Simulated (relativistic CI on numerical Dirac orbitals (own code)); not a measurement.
# Line list: Electric-dipole lines, No25+

Calculated at this level of theory: Dirac-Coulomb-Breit CI, KLI orbitals optimised for each configuration, model QED, unscaled Slater integrals (own radial code, finite nucleus).

Configuration list (outside the closed core [Kr] 4d10 4f14): 5s2.5p6.5d9, 5s2.5p6.5d8.5f, 5s2.5p5.5d10, 5s2.5p6.5d8.6s, 5s2.5p6.5d8.5g, 5s.5p6.5d10, 5s2.5p5.5d9.5f, 5s2.5p6.5d8.6p, 5s2.5p6.5d7.5f.6s, 5s2.5p6.5d7.6s.6p, 5s2.5p5.5d9.5g, 5s.5p6.5d9.5f, 5s2.5p6.5d8.6d, 5s2.5p5.5d9.6s, 5s2.5p6.5d7.6s2, 5s2.5p6.5d6.5f.6s2, 5s2.5p6.5d6.5g.6s2, 5s2.5p5.5d7.5f.6s2. Double excitations out of closed p, d and f shells are left out; levels of such configurations are missing from the list, as are those of other unlisted configurations, and high levels can miss mixing partners.

```
λ vac (nm)                         Lower                          Upper   A (s⁻¹)  log gf  S velocity/length
    3.9733        5s2.5p6.5d9 2D_5/2 [1]   5s2.5p5.5d9.6s 2D°_5/2 [182]  8.94e+11    0.10               0.81
    3.9737        5s2.5p6.5d9 2D_5/2 [1]   5s2.5p5.5d9.6s 2F°_7/2 [181]  1.54e+12    0.47               0.82
    4.6177        5s2.5p6.5d9 2D_3/2 [2]     5s2.5p5.5d10 2P°_1/2 [145]  6.77e+12    0.64               0.87
    5.0506        5s2.5p6.5d9 2D_5/2 [1]   5s2.5p6.5d8.6p 2P°_3/2 [122]  1.02e+12    0.19               0.88
    5.0591        5s2.5p6.5d9 2D_3/2 [2]   5s2.5p6.5d8.6p 2F°_5/2 [135]  9.25e+11    0.33               0.90
    5.0767        5s2.5p6.5d9 2D_3/2 [2]   5s2.5p6.5d8.6p 2D°_3/2 [132]  6.58e+11    0.01               0.89
    5.0794        5s2.5p6.5d9 2D_5/2 [1]   5s2.5p6.5d8.6p 2D°_5/2 [120]  7.61e+11    0.25               0.89
    5.1060        5s2.5p6.5d9 2D_5/2 [1]   5s2.5p6.5d8.6p 2D°_5/2 [119]  7.33e+11    0.24               0.88
    5.1129        5s2.5p6.5d9 2D_5/2 [1]   5s2.5p6.5d8.6p 2F°_7/2 [117]  5.30e+11    0.22               0.87
    5.1250        5s2.5p6.5d9 2D_3/2 [2]   5s2.5p6.5d8.6p 4D°_3/2 [129]  6.45e+11    0.01               0.87
    5.5719        5s2.5p6.5d9 2D_5/2 [1]   5s2.5p6.5d8.6p 2F°_7/2 [111]  2.51e+12    0.97               0.74
    5.5808        5s2.5p6.5d9 2D_5/2 [1]   5s2.5p6.5d8.6p 2P°_3/2 [110]  2.23e+12    0.62               0.74
    5.6081        5s2.5p6.5d9 2D_3/2 [2]   5s2.5p6.5d8.6p 2D°_3/2 [115]  3.23e+12    0.79               0.72
    5.6196        5s2.5p6.5d9 2D_5/2 [1]   5s2.5p6.5d8.6p 2D°_5/2 [109]  2.25e+12    0.81               0.70
    5.6938        5s2.5p6.5d9 2D_3/2 [2]   5s2.5p6.5d8.6p 4G°_5/2 [114]  9.18e+11    0.43               0.73
    5.7173        5s2.5p6.5d9 2D_5/2 [1]   5s2.5p6.5d8.6p 4F°_5/2 [105]  6.13e+11    0.26               0.69
    5.9359        5s2.5p6.5d9 2D_3/2 [2]   5s2.5p6.5d8.5f 2F°_5/2 [113]  6.95e+12    1.34               0.67
    5.9412        5s2.5p6.5d9 2D_5/2 [1]   5s2.5p6.5d8.5f 2F°_7/2 [102]  5.78e+12    1.39               0.67
    5.9429        5s2.5p6.5d9 2D_5/2 [1]   5s2.5p6.5d8.5f 2P°_3/2 [101]  5.95e+12    1.10               0.67
    5.9851        5s2.5p6.5d9 2D_5/2 [1]    5s2.5p6.5d8.5f 2D°_5/2 [99]  4.90e+12    1.20               0.60
    6.0601        5s2.5p6.5d9 2D_3/2 [2]   5s2.5p6.5d8.5f 2D°_3/2 [112]  4.80e+12    1.02               0.60
    6.5937        5s2.5p6.5d9 2D_3/2 [2]   5s2.5p6.5d8.5f 2P°_1/2 [100]  2.44e+12    0.50               0.55
    7.3582        5s2.5p6.5d9 2D_5/2 [1]    5s2.5p6.5d8.5f 4G°_7/2 [32]  1.55e+11    0.00               0.63
    7.8823    5s2.5p6.5d8.5f 4G°_9/2 [8]    5s2.5p5.5d9.5f 4D_7/2 [190]  2.51e+11    0.27               0.98
    7.9066    5s2.5p6.5d8.5f 4F°_7/2 [5]    5s2.5p5.5d9.5f 4D_5/2 [177]  2.42e+11    0.13               0.96
    8.1208   5s2.5p6.5d8.5f 2I°_13/2 [7]   5s2.5p5.5d9.5f 2I_13/2 [165]  1.08e+11    0.17               0.97
    8.2989  5s2.5p6.5d8.5f 4I°_15/2 [13]   5s2.5p6.5d8.6d 4H_13/2 [162]  2.23e+11    0.51               0.90
    8.5668   5s2.5p6.5d8.5f 2I°_13/2 [7]   5s2.5p6.5d8.6d 2H_11/2 [149]  1.85e+11    0.39               0.90
    14.798    5s2.5p6.5d8.6s 4F_9/2 [12]   5s2.5p6.5d8.6p 4F°_9/2 [118]  7.76e+10    0.41               0.70
    15.045    5s2.5p6.5d8.6s 4F_9/2 [12]  5s2.5p6.5d8.6p 4G°_11/2 [116]  1.25e+11    0.71               0.69
```

Terms are leading LS components. Brackets give the number of a level in order of energy, since labels repeat. The list gives strong lines, with weight on those to low levels, among the lowest 200 of 3147 levels, so that lines to higher ones, which can be the strongest, are missing. Levels whose partners in the same complex of configurations lie outside the list can be far off, and so can their lines. Rates are taken at the computed energies, electric ones in the length gauge. A velocity-to-length ratio far from 1 marks an uncertain rate.

At this charge energies of transitions that change n are usually good to better than 1 %, and those within a shell (Δn = 0) to a few per cent.

LS names give the leading component of a level, which can be under half, so a name can repeat, a term be missing and a line seem to break the LS rules.

The calculation behind this took 3.2 s (wall time) on one thread of Intel Xeon Platinum 8375C (Ice Lake). The host was shared with other jobs.
